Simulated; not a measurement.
All-electron atom: the manganese ion Mn2+ in [Ar] 3d5.

Calculated with a radial shooting solver on a logarithmic mesh with Libxc functionals: scalar-relativistic Kohn-Sham, revPBE, spin-polarised, spherical densities, point nucleus; open shells are filled with parallel spins first.

Energy parts (hartree):
| part | energy |
|---|---|
| total | -1157.78188 |
| kinetic | 1170.61022 |
| electron-nucleus | -2749.14578 |
| Hartree | 472.72727 |
| exchange-correlation | -51.97359 |

Orbitals (lengths in bohr, moments of r in powers of bohr):
orbital  occ.  eigenvalue (hartree)     <r^2>      <r>       <r^4>
1s up       1             -236.9274  0.004987  0.06089  0.00006398
1s down     1             -236.9284  0.004987  0.06089  0.00006397
2s up       1             -27.98628   0.09235   0.2796     0.01493
2s down     1             -27.90853   0.09194   0.2790     0.01478
2p up       3             -23.79131   0.07528   0.2474     0.01157
2p down     3             -23.73275   0.07484   0.2467     0.01142
3s up       1              -3.87152    0.8369   0.8517       1.134
3s down     1              -3.67515    0.8426   0.8543       1.155
3p up       3              -2.72028    0.9602   0.9030       1.609
3p down     3              -2.52632    0.9742   0.9087       1.676
3d up       5              -0.94779     1.639    1.130       6.489
3d down     0              -0.76809     1.873    1.196       8.897
4s up       0              -0.73252     7.510    2.573       86.43
4p up       0              -0.52571     10.70    3.068       176.6

The highest occupied level is 3d up at -25.791 eV. The density falls to 0.001 e/bohr^3 at r = 3.05 bohr. For comparison, the ionisation energy in NIST's Atomic Spectra Database is 33.67 eV (measured). In exact Kohn-Sham theory the highest level is minus the ionisation energy, but local and semilocal functionals leave it too shallow, through self-interaction and a potential that decays too fast; potentials with the right tail come closer. Spin moment in Bohr magnetons: 5.

The calculation behind this took 0.16 s of wall time on one thread (processor not recorded).
